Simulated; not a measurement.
Reactions of C₃H₉ClSi (`CCC[SiH2]Cl`).

Program: an electronic-structure code. Geometries: PBE0-D4/def2-TZVP. ΔE: electronic, gas phase. CCSD(T)/CBS adds triple-zeta CCSD(T) − MP2 to the extrapolated MP2 energy (def2 sets, frozen cores). This one scheme is used for every species. def2 core potentials past Kr. For Ge, I, Zr outer-core shells are correlated without core-valence functions, which leaves a few kJ/mol of doubt a bond. Scalar relativity is left out up to krypton. Each species was taken in one conformer, which may not be the lowest. Close contacts that the SMILES don't draw, and that count in the energies: Cl···Al 2.56 Å in `C[CH]([AlH2])[SiH2]Cl`.

| reaction | HF/CBS(def2) (kcal/mol) |
| --- | --- |
| `CCC[SiH2]Cl` + H₂S → `CCS` + `C[SiH2]Cl` | -0.8 |
| `CCC[SiH2]Cl` + NH₃ → `CCCN` + `[SiH3]Cl` | 14.3 |
| `CCC[SiH2]Cl` + `[SH][Zr]([SH])([SH])[SH]` → `CCC[SiH2]S` + `[SH][Zr]([SH])([SH])[Cl]` | -6.9 |
| `CCC[SiH2]Cl` + `F[Si](S)(Cl)Cl` → `F[Si](Cl)(Cl)S[SiH2]Cl` + `CCC` | -14.1 |
| `CCC[SiH2]Cl` + `C[CH]([AlH2])CN` → `C[CH]([AlH2])[SiH2]Cl` + `CCCCN` | -6.1 |
| `CCC[SiH2]Cl` + BH₃ → `BCC[SiH2]Cl` + CH₄ | -10.1 |
| `CCC[SiH2]Cl` + `C=NCO` → `C=N[SiH2]Cl` + `CCCCO` | -14.3 |
| `CCC[SiH2]Cl` + `C[CH2][AlH2]` → `C[CH]([AlH2])[SiH2]Cl` + `CCC` | -3.9 |
| `CCC[SiH2]Cl` + HI → `Cl[SiH2]I` + `CCC` | -21.4 |
| `CCC[SiH2]Cl` + `[NH2][GeH2][Cl]` → `Cl[SiH2][NH][GeH2][Cl]` + `CCC` | -19.2 |

Give the CCSD(T)/CBS values in the same order. (An estimate is asked.)

The program gave: 0.3, 18.8, -5.8, -15.5, -9.8, -12.1, -12.1, -8.7, -20.1, -16.5 kcal/mol.

Largest T1 diagnostic: 0.019, for `[SH][Zr]([SH])([SH])[SH]`.

Wall-clock times of runs on species here (2 to 16 atoms): PBE0-D4/def2-TZVP relaxation (27 runs), 0.6 s to 2.2 min each on 2 to 4 threads, plus one NVIDIA H100 GPU for 5 of the runs; PBE0-D4/def2-TZVP vibrational analysis (19 runs), 1.7 s to 8.7 min each on 2 to 4 threads, plus one NVIDIA H100 GPU for 2 of the runs. They ran on various AMD EPYC, Arm Neoverse and Intel Xeon processors (where recorded). Some hosts and some GPUs were shared, so the times are rough. The program was a development build.
